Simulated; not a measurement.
Values are calculated unless marked as measured or tabulated.
At LXXXII, 4 electrons, occupied as [He] 2s2.

Code: a radial shooting solver on a logarithmic mesh with Libxc functionals. Model: non-relativistic Kohn-Sham, LDA (Slater exchange, Perdew-Wang correlation), spin-unpolarised, spherical densities, point nucleus; relativity is left out, which matters for an element this heavy.

Energy parts (eV):
| part | energy |
|---|---|
| total | -241925.01 |
| kinetic | 241912.31 |
| electron-nucleus | -487641.75 |
| Hartree | 5466.16 |
| exchange-correlation | -1661.73 |

Orbitals (lengths in bohr, moments of r in powers of bohr; r(max) is where P^2 peaks):
orbital  occ.  eigenvalue (eV)   r(max)       <r^4>      <r>  <1/r>
1s          2        -95322.98  0.01181   4.440e-07  0.01775  84.58
2s          2        -23181.28  0.06254  0.00005950  0.07187  20.83

The highest occupied level is 2s at -23181 eV. For comparison, the ionisation energy in NIST's Atomic Spectra Database is 26730 eV (theoretical). In exact Kohn-Sham theory the highest level is minus the ionisation energy, but local and semilocal functionals leave it too shallow, through self-interaction and a potential that decays too fast; potentials with the right tail come closer. Summed over all electrons, <r^2> = 0.01290 bohr^2, which gives a Langevin (diamagnetic) susceptibility term of -0.0102 x 10^-6 cm^3/mol. Virial ratio -V/T = 2.00005.

The run behind this needed 0.02 s on one thread (processor not recorded).
